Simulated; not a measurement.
The numbers below are computed, except where a source is named.
He II, configuration 2p1 (not the ground configuration).

Level of theory: non-relativistic Kohn-Sham, SCAN, spin-polarised, spherical densities, point nucleus; open shells are filled with parallel spins first; meta-GGA in the generalised Kohn-Sham scheme (a radial shooting solver on a logarithmic mesh with Libxc functionals).

Energy parts (hartree):
| part | energy |
|---|---|
| total | -0.48234 |
| kinetic | 0.47400 |
| electron-nucleus | -0.97356 |
| Hartree | 0.17763 |
| exchange-correlation | -0.16040 |

Orbitals (lengths in bohr, moments of r in powers of bohr; r(max) is where P^2 peaks):
orbital  occ.  eigenvalue (hartree)    <r>   <1/r>  r(max)
2p up       1              -0.36740  2.554  0.4868   2.063

The highest occupied level is 2p up at -9.997 eV. Spin moment in Bohr magnetons: 1. Virial ratio -V/T = 2.01760. The density falls to 0.001 e/bohr^3 at r = 3.65 bohr. Summed over all electrons, <r^2> = 7.800 bohr^2, which gives a Langevin (diamagnetic) susceptibility term of -6.18 x 10^-6 cm^3/mol.

Empty levels of this run are not shown, since the potential may be unsettled where no density lies.

The run behind this took 0.05 s of wall time on one thread (processor not recorded).
